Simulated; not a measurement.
# Molecular dynamics of CH8O2Si

Input:

```yaml
crystal:
  periodic: [false, false, false]
  atoms:
    - { symbol: Si, position_ang: [-0.7817, 0.4858, 0.2657] }
    - { symbol: C, position_ang: [0.4834, -1.2822, 0.3611] }
    - { symbol: H, position_ang: [-1.8389, 0.5073, -0.7425] }
    - { symbol: H, position_ang: [-1.4689, 0.0769, 1.5013] }
    - { symbol: O, position_ang: [-0.1624, 1.8343, 0.9083] }
    - { symbol: H, position_ang: [0.7234, -0.35, -0.6514] }
    - { symbol: O, position_ang: [0.5274, 0.7194, -1.3219] }
    - { symbol: H, position_ang: [0.7988, -1.1848, 1.3933] }
    - { symbol: H, position_ang: [-0.2985, -2.0312, 0.2969] }
    - { symbol: H, position_ang: [1.3459, -1.7206, -0.1605] }
    - { symbol: H, position_ang: [0.4257, 2.3645, 0.3742] }
    - { symbol: H, position_ang: [0.2458, 0.5807, -2.2245] }
magnetization:
  spin_polarized: true
basis:
  gaussian: { orbitals: STO-3G }
hamiltonian:
  xc: pbe0
md:
  timestep: 0.5
  n_steps: 150
  ensemble: nve
  temperature: 1000.0
  initial_velocities: maxwell_boltzmann
  seed: 773338
```

Run as:

```bash
$ dft run input.yaml --threads 1 --pin off --max-ram 2048MiB --backend cpu --events-out ev --progress --plain --runs-dir out
```

It starts from a rough guess of a transition structure, not a stationary point.

Output, in part (one step line in 6, the closing report, with atoms numbered from 0):

```
md step     0: t =     0.00 fs  T =  1000.0 K  F+E_penalty+E_count = -12965.76893435 eV  E_kin = 1.292600 eV  conserved = -12964.47633436 eV  (23 SCF iters)
md step     6: t =     3.00 fs  T =  1284.6 K  F+E_penalty+E_count = -12966.14038391 eV  E_kin = 1.660514 eV  conserved = -12964.47986953 eV  (28 SCF iters)
md step    12: t =     6.00 fs  T =  1427.8 K  F+E_penalty+E_count = -12966.31742967 eV  E_kin = 1.845525 eV  conserved = -12964.47190469 eV  (27 SCF iters)
md step    18: t =     9.00 fs  T =  1442.1 K  F+E_penalty+E_count = -12966.33396529 eV  E_kin = 1.864077 eV  conserved = -12964.46988792 eV  (28 SCF iters)
md step    24: t =    12.00 fs  T =  2015.9 K  F+E_penalty+E_count = -12967.08674228 eV  E_kin = 2.605812 eV  conserved = -12964.48093067 eV  (27 SCF iters)
md step    30: t =    15.00 fs  T =  2017.0 K  F+E_penalty+E_count = -12967.07670626 eV  E_kin = 2.607147 eV  conserved = -12964.46955957 eV  (26 SCF iters)
md step    36: t =    18.00 fs  T =  1643.9 K  F+E_penalty+E_count = -12966.59197441 eV  E_kin = 2.124964 eV  conserved = -12964.46701078 eV  (27 SCF iters)
md step    42: t =    21.00 fs  T =  1742.7 K  F+E_penalty+E_count = -12966.73317201 eV  E_kin = 2.252665 eV  conserved = -12964.48050697 eV  (28 SCF iters)
md step    48: t =    24.00 fs  T =  1685.9 K  F+E_penalty+E_count = -12966.65782204 eV  E_kin = 2.179238 eV  conserved = -12964.47858444 eV  (28 SCF iters)
md step    54: t =    27.00 fs  T =  1377.5 K  F+E_penalty+E_count = -12966.25247820 eV  E_kin = 1.780543 eV  conserved = -12964.47193492 eV  (25 SCF iters)
md step    60: t =    30.00 fs  T =  1807.1 K  F+E_penalty+E_count = -12966.81509674 eV  E_kin = 2.335793 eV  conserved = -12964.47930327 eV  (28 SCF iters)
md step    66: t =    33.00 fs  T =  1928.1 K  F+E_penalty+E_count = -12966.97154248 eV  E_kin = 2.492239 eV  conserved = -12964.47930380 eV  (28 SCF iters)
md step    72: t =    36.00 fs  T =  1668.5 K  F+E_penalty+E_count = -12966.63417401 eV  E_kin = 2.156705 eV  conserved = -12964.47746930 eV  (27 SCF iters)
md step    78: t =    39.00 fs  T =  1708.1 K  F+E_penalty+E_count = -12966.68440802 eV  E_kin = 2.207852 eV  conserved = -12964.47655571 eV  (29 SCF iters)
md step    84: t =    42.00 fs  T =  2067.0 K  F+E_penalty+E_count = -12967.15660032 eV  E_kin = 2.671779 eV  conserved = -12964.48482116 eV  (27 SCF iters)
md step    90: t =    45.00 fs  T =  2067.4 K  F+E_penalty+E_count = -12967.15175418 eV  E_kin = 2.672349 eV  conserved = -12964.47940497 eV  (27 SCF iters)
md step    96: t =    48.00 fs  T =  2242.2 K  F+E_penalty+E_count = -12967.37455370 eV  E_kin = 2.898224 eV  conserved = -12964.47632945 eV  (28 SCF iters)
md step   102: t =    51.00 fs  T =  2605.1 K  F+E_penalty+E_count = -12967.85452108 eV  E_kin = 3.367326 eV  conserved = -12964.48719481 eV  (27 SCF iters)
md step   108: t =    54.00 fs  T =  2138.9 K  F+E_penalty+E_count = -12967.24130504 eV  E_kin = 2.764775 eV  conserved = -12964.47653035 eV  (23 SCF iters)
md step   114: t =    57.00 fs  T =  2250.3 K  F+E_penalty+E_count = -12967.38520585 eV  E_kin = 2.908790 eV  conserved = -12964.47641596 eV  (28 SCF iters)
md step   120: t =    60.00 fs  T =  2218.8 K  F+E_penalty+E_count = -12967.35245135 eV  E_kin = 2.867971 eV  conserved = -12964.48448004 eV  (29 SCF iters)
md step   126: t =    63.00 fs  T =  1862.2 K  F+E_penalty+E_count = -12966.88328644 eV  E_kin = 2.407120 eV  conserved = -12964.47616628 eV  (28 SCF iters)
md step   132: t =    66.00 fs  T =  1917.7 K  F+E_penalty+E_count = -12966.95259508 eV  E_kin = 2.478863 eV  conserved = -12964.47373250 eV  (28 SCF iters)
md step   138: t =    69.00 fs  T =  2395.8 K  F+E_penalty+E_count = -12967.58012971 eV  E_kin = 3.096751 eV  conserved = -12964.48337833 eV  (28 SCF iters)
md step   144: t =    72.00 fs  T =  2177.6 K  F+E_penalty+E_count = -12967.29216061 eV  E_kin = 2.814809 eV  conserved = -12964.47735125 eV  (24 SCF iters)
md step   150: t =    75.00 fs  T =  2113.6 K  F+E_penalty+E_count = -12967.20924529 eV  E_kin = 2.732049 eV  conserved = -12964.47719599 eV  (25 SCF iters)
Total energy: -12967.20926369 eV, -476.5361509504 hartree
Atom 0 at    -1.109361     0.267818     0.967097 Å, force     1.802603    -2.543777    -0.926714 eV/Å
Atom 1 at     0.122383    -1.176210     0.580490 Å, force    -2.393288    -1.992527    -0.852514 eV/Å
Atom 2 at    -2.504390     0.076717     0.460181 Å, force     0.932022     0.214954     0.247748 eV/Å
Atom 3 at    -1.053955     0.336940     2.397261 Å, force    -0.522251     0.633368     0.303390 eV/Å
Atom 4 at    -0.015111     1.358914     0.341051 Å, force     0.274502     2.944619    -0.897737 eV/Å
Atom 5 at     0.997256     2.172644    -2.566909 Å, force    -0.579682     2.595328    -1.208055 eV/Å
Atom 6 at     1.264729     1.380510    -2.062058 Å, force    -3.634644    -5.779966    -1.079235 eV/Å
Atom 7 at     0.711027    -1.537360     1.439127 Å, force    -0.616559    -0.121521    -0.098331 eV/Å
Atom 8 at    -0.423234    -2.031912     0.043037 Å, force     1.228577     0.907592     1.200794 eV/Å
Atom 9 at     0.856437    -0.804581    -0.130007 Å, force     0.128075     0.227275    -0.251198 eV/Å
Atom 10 at     0.267677     1.211267    -0.654479 Å, force    -0.444822     0.006358     1.185315 eV/Å
Atom 11 at     0.472890     0.681770    -2.606791 Å, force     3.825467     2.908297     2.376536 eV/Å
Dipole moment:    -0.286906     0.115111    -0.648771 e Å
```

The run went to its last step. The conserved energy stayed within 1.9 meV per atom of its start (net change -0.072 meV per atom), so there is no drift, though single steps change it by up to 21 meV in the whole system, a sign of fast motions only just resolved. The system heated up, since it started high on the potential surface and ran downhill. A run of 0.075 ps of so small a system gives no equilibrium averages. The orbitals stay closed-shell, which can raise the energy where a bond breaks towards radicals; this wasn't checked here. Limits of this set-up: minimal basis.

The step under study would form Si1–O7, C2–H6 and break Si1–C2, H6–O7. These pairs go: Si1–O7 2.07 → 4.01 Å, C2–H6 1.40 → 4.68 Å, Si1–C2 2.18 → 1.94 Å, H6–O7 1.28 → 0.98 Å. In the last frame they stand as before the step (other bonds may differ from the relaxed reactants and products). It ends as CH6OSi + H2O. Pairs count as bonded within 1.25 times the sum of covalent radii (0.12 Å more for H–H).

Last frame:

```xyz
12
Properties=species:S:1:pos:R:3
Si -1.109 0.268 0.967
C 0.122 -1.176 0.581
H -2.504 0.077 0.460
H -1.054 0.337 2.397
O -0.015 1.359 0.341
H 0.997 2.173 -2.567
O 1.265 1.381 -2.062
H 0.711 -1.537 1.439
H -0.423 -2.032 0.043
H 0.856 -0.805 -0.130
H 0.268 1.211 -0.654
H 0.473 0.682 -2.607
```

The run took 7.5 min on 1 thread of Arm Neoverse V1, with other jobs on the host, peak memory 0.12 GiB.
